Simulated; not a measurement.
Reactions of CH3NSn (`N#[C][SnH3]`).

Computed with an electronic-structure code on PBE0-D4/def2-TZVP structures; ΔE is electronic, products minus reactants. CCSD(T)/CBS is the MP2 limit (def2-TZVPP, def2-QZVPP) plus CCSD(T) − MP2 in def2-TZVPP, frozen cores. This one scheme is used for every species, atoms too. DFT in def2-TZVPP. Open shells (•) are unrestricted, without spin–orbit coupling. Spin–orbit coupling would lower the free atoms: a little for Cl. def2 core potentials past Kr. Bonds to Sn are less sure, by a few kJ/mol each and by 10 to 20 or more in all where they break to atoms, as the def2 sets lack core-valence functions. One conformer a species, not always the lowest.

| reaction | CCSD(T)/CBS(def2) (kJ/mol) |
| --- | --- |
| `N#[C][SnH3]` + `CCS` → `CC[S][SnH3]` + `C#N` | -30 |
| `N#[C][SnH3]` + `C=CC(F)(F)F` → `N#[C][SnH2][F]` + `C=CC(F)F` | ? |
| `N#[C][SnH3]` + `FCCF` → `FC[CH](F)[SnH3]` + `C#N` | 62 |
| `N#[C][SnH3]` + `CC(O)Cl` → `N#[C][SnH2][Cl]` + `CCO` | -119 |
| `N#[C][SnH3]` + Cl• → `N#[C][SnH2]`• + HCl | ? |
| `N#[C][SnH3]` → H• + `N#[C][SnH2]`• | 342 |

Fill in the missing values. (An estimate is asked.)

The calculation gave: `N#[C][SnH3]` + `C=CC(F)(F)F` → `N#[C][SnH2][F]` + `C=CC(F)F`: -74.0 kJ/mol; `N#[C][SnH3]` + Cl• → `N#[C][SnH2]`• + HCl: -108.5 kJ/mol.

Largest T1 diagnostic: 0.018, for `N#[C][SnH2]`•.

Wall-clock times of runs on species here (2 to 12 atoms): PBE0-D4/def2-TZVPP single point (14 runs), 0.2 to 5.5 s each; PBE0-D4/def2-TZVP vibrational analysis (12 runs), 1.5 s to 3.3 min each. They ran on 2 to 4 threads of various AMD EPYC, Arm Neoverse and Intel Xeon processors (where recorded). Some hosts were shared with other jobs. The program was a development build.
